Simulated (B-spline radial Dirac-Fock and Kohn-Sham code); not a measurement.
Characteristic X-ray lines: Rn³³⁺

System: the Rn³³⁺ ion, configuration [Kr] 4d10 4f7.

Input file task.json (cfg lists n, l and occupation; rrms is the nuclear radius in fm):

```json
{"items": [{
  "Z": 86,
  "q": 33,
  "cfg": [[1, 0, 2], [2, 0, 2], [2, 1, 6], [3, 0, 2], [3, 1, 6], [3, 2, 10], [4, 0, 2], [4, 1, 6], [4, 2, 10], [4, 3, 7]],
  "A": 222,
  "rrms": 5.6915,
  "do": ["binding"]
}]}
```

Run with: `python xray_run.py task.json out`

The computed values come from a radial atomic solver: Dirac-Fock (average of configuration) total-energy differences with a finite nucleus, the Breit interaction including its frequency dependence, and self-energy and vacuum-polarisation corrections. A line energy is the difference of two single-hole energies; the list is a selection of electric-dipole transitions between resolved j subshells. The model has no electron correlation.

| line | energy (keV) | wavelength (Å) |
| --- | --- | --- |
| Kβ2' (K-N3) | 97.728 | 0.12687 |
| Kβ2'' (K-N2) | 97.554 | 0.12709 |
| Kβ1 (K-M3) | 94.884 | 0.13067 |
| Kβ3 (K-M2) | 94.258 | 0.13154 |
| Kα1 (K-L3) | 83.787 | 0.14798 |
| Kα2 (K-L2) | 81.068 | 0.15294 |
| Lγ3 (L1-N3) | 17.385 | 0.71318 |
| Lγ2 (L1-N2) | 17.210 | 0.72040 |
| Lγ1 (L2-N4) | 16.895 | 0.73385 |
| Lγ5 (L2-N1) | 16.342 | 0.75868 |
| Lβ3 (L1-M3) | 14.540 | 0.85270 |
| Lβ1 (L2-M4) | 14.333 | 0.86502 |
